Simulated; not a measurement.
`FC/C=C/Br` + `C[SiH2]N` → `C[SiH2]NCF` + `C=CBr`  (substitution at a C–C bond)

Program: an electronic-structure code. Geometries: PBE0-D4/def2-TZVP. ΔE: electronic, gas phase. CBS: MP2 limit from def2 TZ/QZ plus the TZ coupled-cluster correction, frozen cores. Functionals use def2-TZVPP. For Br outer-core shells are correlated without core-valence functions, which leaves a few kJ/mol of doubt a bond. Scalar relativity is left out up to krypton. One conformer a species, not always the lowest.

(1) Is it downhill or uphill in electronic energy at CCSD(T)/CBS, and by how much? (Best estimate.)

(2) What do these levels give: ωB97M-V, B2PLYP, PBE, r2SCAN, CCSD(T)/def2-TZVPP, HF/CBS(def2)? (Estimate.)

Largest T1 diagnostic among the species: 0.011.

## Answers

(1) The calculation gave: Uphill: ΔE = +6.0 kJ/mol.

(2) The calculation gave: ωB97M-V 3.0, B2PLYP 4.8, PBE 4.7, r2SCAN 3.9, CCSD(T)/def2-TZVPP 4.1, HF/CBS(def2) 5.7 kJ/mol.

Wall times of runs on species here: PBE0-D4/def2-TZVP vibrational analysis (3 runs), 29 s to 1.9 min each. They ran on 2 to 4 threads of AMD EPYC 7B13 or Arm Neoverse V2 (where recorded). Some shared hosts; development build.
